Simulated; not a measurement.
Reactions of `[SiH3][O][GeH2][SiH3]`.

Program: an electronic-structure code. Geometries: PBE0-D4/def2-TZVP. ΔE: electronic, gas phase. CCSD(T)/CBS adds triple-zeta CCSD(T) − MP2 to the extrapolated MP2 energy (def2 sets, frozen cores). This one scheme is used for every species. Functionals use def2-TZVPP. For Ge outer-core shells are correlated without core-valence functions, which leaves a few kJ/mol of doubt a bond. Scalar relativity is left out up to krypton. Each species was taken in one conformer, which may not be the lowest.

| reaction | CCSD(T)/CBS(def2) (kJ/mol) |
| --- | --- |
| `[SiH3][O][GeH2][SiH3]` + `O[SiH2][NH][AlH2]` → `[AlH2][NH][SiH2]O[SiH3]` + `[SiH3][O][GeH3]` | -90 |
| `[SiH3][O][GeH2][SiH3]` + H₂ → `[SiH3][O][GeH3]` + SiH₄ | ? |
| `[SiH3][O][GeH2][SiH3]` + `O[SiH2]S` → `[SiH3]O[SiH2]S` + `[SiH3][O][GeH3]` | -88 |
| `[SiH3][O][GeH2][SiH3]` + H–F → `[F][GeH2][O][SiH3]` + SiH₄ | -57 |
| `[SiH3][O][GeH2][SiH3]` + `NN[SiH3]` → `NN([SiH3])[SiH3]` + `[SiH3][O][GeH3]` | ? |
| `[SiH3][O][GeH2][SiH3]` → `O[SiH2][SiH2][GeH3]` | ? |
| `[SiH3][O][GeH2][SiH3]` + `O[SiH2][SiH2]O` → `O[SiH2][SiH2]O[SiH3]` + `[SiH3][O][GeH3]` | -87 |
| `[SiH3][O][GeH2][SiH3]` + `[SiH3][NH][GeH3]` → `[SiH3][N]([SiH3])[GeH3]` + `[OH][GeH2][SiH3]` | 43 |
| `[SiH3][O][GeH2][SiH3]` → `O[SiH]([SiH3])[GeH3]` | 38 |
| `[SiH3][O][GeH2][SiH3]` + `NCOCO` → `NCOC[SiH3]` + `[OH][GeH2][O][SiH3]` | -75 |

**Question.** Fill in the missing values. (Best estimate.)

**Answer.** The calculation gave: `[SiH3][O][GeH2][SiH3]` + H₂ → `[SiH3][O][GeH3]` + SiH₄: -5.0 kJ/mol; `[SiH3][O][GeH2][SiH3]` + `NN[SiH3]` → `NN([SiH3])[SiH3]` + `[SiH3][O][GeH3]`: -40.1 kJ/mol; `[SiH3][O][GeH2][SiH3]` → `O[SiH2][SiH2][GeH3]`: +30.5 kJ/mol.

Largest T1 diagnostic: 0.013, for `O[SiH]([SiH3])[GeH3]`.

Wall-clock times of runs on species here (2 to 14 atoms): PBE0-D4/def2-TZVPP single point (22 runs), 0.05 to 5.5 s each; PBE0-D4/def2-TZVP relaxation (22 runs), 0.15 s to 3.7 min each; PBE0-D4/def2-TZVP vibrational analysis (16 runs), 0.15 s to 4 min each; CCSD(T)/def2-TZVPP single point (22 runs), 0.1 s to 6 min each. They ran on 2 to 4 threads of various AMD EPYC, Arm Neoverse and Intel Xeon processors (where recorded). Some hosts were shared, so the times are rough. The program was a development build.
